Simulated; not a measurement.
Species: Rf XL. Configuration: [Kr] 4d10 4f(5/2: 6, 7/2: 7) 5s2 5p(1/2: 2, 3/2: 2) (not the ground configuration).

Calculated with a radial shooting solver on a logarithmic mesh with Libxc functionals: Dirac Kohn-Sham, relativistic LDA (MacDonald-Vosko exchange, VWN5 correlation), spin-unpolarised, spherical densities, finite nucleus; Fermi nuclear charge, rms radius 5.95 fm (estimated from 0.836 A^(1/3) + 0.57 fm).

Energy parts (hartree):
| part | energy |
|---|---|
| total | -37809.0582 |
| kinetic | 50109.6699 |
| electron-nucleus | -97818.7474 |
| Hartree | 10318.9893 |
| exchange-correlation | -418.9700 |

Orbitals (lengths in bohr, moments of r in powers of bohr; <r^-3> diverges for s and p1/2):
| orbital | occ. | eigenvalue (hartree) | <r^2> | <r^-3> | <r^4> | small-component weight |
|---|---|---|---|---|---|---|
| 1s1/2 | 2 | -5775.752 | 0.0001835 | - | 1.010e-07 | 1.69e-01 |
| 2s1/2 | 2 | -1174.728 | 0.002640 | - | 0.00001275 | 4.10e-02 |
| 2p1/2 | 2 | -1141.518 | 0.001757 | - | 6.944e-06 | 4.13e-02 |
| 2p3/2 | 4 | -881.9577 | 0.002905 | 55050 | 0.00001664 | 3.30e-02 |
| 3s1/2 | 2 | -344.6712 | 0.01715 | - | 0.0004496 | 1.44e-02 |
| 3p1/2 | 2 | -329.0778 | 0.01514 | - | 0.0003697 | 1.44e-02 |
| 3p3/2 | 4 | -267.0276 | 0.02105 | 14520 | 0.0006933 | 1.19e-02 |
| 3d3/2 | 4 | -242.8112 | 0.01551 | 2625 | 0.0004220 | 1.18e-02 |
| 3d5/2 | 6 | -231.1665 | 0.01704 | 1864 | 0.0004997 | 1.12e-02 |
| 4s1/2 | 2 | -128.1779 | 0.07610 | - | 0.008243 | 5.61e-03 |
| 4p1/2 | 2 | -120.7942 | 0.07430 | - | 0.008034 | 5.52e-03 |
| 4p3/2 | 4 | -103.0753 | 0.09752 | 4256 | 0.01365 | 4.58e-03 |
| 4d3/2 | 4 | -91.53583 | 0.09267 | 749.6 | 0.01292 | 4.38e-03 |
| 4d5/2 | 6 | -88.38236 | 0.09927 | 517.0 | 0.01474 | 4.18e-03 |
| 4f5/2 | 6 | -73.27291 | 0.08474 | 139.9 | 0.01185 | 3.86e-03 |
| 4f7/2 | 7 | -72.34132 | 0.08754 | 128.8 | 0.01258 | 3.77e-03 |
| 5s1/2 | 2 | -62.54061 | 0.2665 | - | 0.09610 | 2.38e-03 |
| 5p1/2 | 2 | -59.18413 | 0.2732 | - | 0.1019 | 2.31e-03 |
| 5p3/2 | 2 | -53.14932 | 0.3366 | 1509 | 0.1535 | 2.02e-03 |

The highest occupied level is 5p3/2 at -1446.3 eV. Summed over all electrons, <r^2> = 4.865 bohr^2, which gives a Langevin (diamagnetic) susceptibility term of -3.85 x 10^-6 cm^3/mol.

Time and hardware: the calculation behind this took 0.27 s of wall time on one thread (processor not recorded).
